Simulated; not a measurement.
Reaction: CdCl2 (SMILES [Cl][Cd][Cl]) → CdCl2+ (parent SMILES [Cl][Cd][Cl], doublet) + e-
Each species at its own B3LYP-D3(BJ)/def2-TZVP minimum.

Total energies in hartree. Radicals and triplets start from unrestricted determinants; spin-orbit coupling is neglected. Correlated methods leave the cores frozen (noble-gas shells, and filled d and f shells in the p block). Past Kr the def2 sets carry scalar-relativistic core potentials. The spin of CdCl2+ (parent SMILES [Cl][Cd][Cl], doublet) was assumed, and its determinant is the lowest Hartree-Fock solution found. That is a poor reference here: in def2-SVP, a determinant higher in Hartree-Fock energy gives a lower CCSD(T) energy (-1085.8074 against -1085.8051 hartree), and CCSDT on the one used has a single amplitude of 0.70. The cation's CCSDT(Q) - CCSD(T) step therefore also holds a repair of the reference, and the extrapolated CCSD(T) part carries its uncertainty.

```csv
species,HF/def2-TZVPP,CCSD(T)/def2-TZVPP,HF/def2-QZVPP,CCSD(T)/def2-QZVPP,CCSD(T)/def2-SVP,CCSDT(Q)/def2-SVP
1: CdCl2 (SMILES [Cl][Cd][Cl]),-1086.00118,-1086.84165,-1086.03090,-1086.95291,-1086.20599,-1086.20713
"2: CdCl2+ (parent SMILES [Cl][Cd][Cl], doublet)",-1085.62116,-1086.42395,-1085.65164,-1086.52877,-1085.80514,-1085.81305
```

Question: Work out the adiabatic ionisation energy (electronic) in eV: take Hartree-Fock from def2-QZVPP, extrapolate the CCSD(T) correlation energy as X^-3 (X = 3, 4), and add CCSDT(Q) - CCSD(T) in def2-SVP. 1 hartree = 27.211 eV.

Answer: 
Species 1: correlation (64·(-0.92201) - 27·(-0.84047))/37 = -0.98151; step -0.00114; E1 = -1086.03090 + (-0.98151) + (-0.00114) = -1087.01355
Species 2: correlation (64·(-0.87713) - 27·(-0.80279))/37 = -0.93138; step -0.00791; E2 = -1085.65164 + (-0.93138) + (-0.00791) = -1086.59093
-1·E1 +1·E2 = 0.42262 hartree = 11.50 eV.
